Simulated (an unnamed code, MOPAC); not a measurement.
adamantane-like cage (HSn)3(phenylSn)O6, neutral singlet in the gas phase. In the def2 sets core potentials replace the inner electrons of Sn.

Z-matrix (Å, degrees):
```
Sn
O 1 1.9983
Sn 2 1.9920 1 118.40
O 3 1.9941 2 104.84 1 56.09
O 3 1.9945 2 104.71 1 -53.73
Sn 5 1.9947 3 118.72 2 55.43
O 6 1.9912 5 104.68 3 -55.50
O 6 1.9942 7 104.79 1 -55.95
Sn 4 1.9952 3 118.07 2 -54.69
O 9 1.9908 4 104.78 3 54.11
H 3 1.7003 2 114.12 1 -178.74
H 9 1.7003 10 114.31 1 179.75
H 6 1.7004 7 114.22 1 178.84
C 1 2.1195 2 114.42 3 176.22
C 14 1.4020 1 120.75 2 37.33
H 15 1.0928 14 120.64 1 0.19
C 15 1.3977 16 119.71 14 179.61
H 17 1.0927 15 119.78 16 0.34
C 17 1.3982 18 120.12 15 179.82
H 19 1.0928 17 119.90 18 0.15
C 19 1.3980 20 119.92 17 179.81
H 21 1.0927 19 120.11 20 -0.12
C 21 1.3979 22 119.80 19 179.81
H 23 1.0929 21 120.00 22 -0.53
```
Charge 0, spin multiplicity 1.

All levels are single points at this geometry (B3LYP-D3(BJ)/def2-SVP); Pople sets use spherical d functions. Orbital energies aren't observables, and empty levels follow the basis.

| level | HOMO (eV) | LUMO (eV) | gap (eV) | dipole (D) | vertical IE, Delta-SCF (eV) |
|---|---|---|---|---|---|
| B3LYP-D3(BJ)/def2-SVP in the unnamed code | -7.45 | -1.99 | 5.46 | 2.00 | – |
| CAM-B3LYP-D3(BJ)/def2-SVP in the unnamed code | -8.87 | -0.72 | 8.16 | 1.88 | – |
| PBE-D3(BJ)/def2-SVP in the unnamed code | -6.31 | -2.57 | 3.74 | 2.06 | – |
| AM1 in MOPAC | -8.98 | 0.24 | 9.22 | 0.77 | – |
| PM3 in MOPAC | -9.79 | -1.62 | 8.17 | 0.84 | – |
| PM6 in MOPAC | -9.65 | -0.77 | 8.88 | 0.18 | – |

The unnamed code is a quantum-chemistry and plane-wave program.
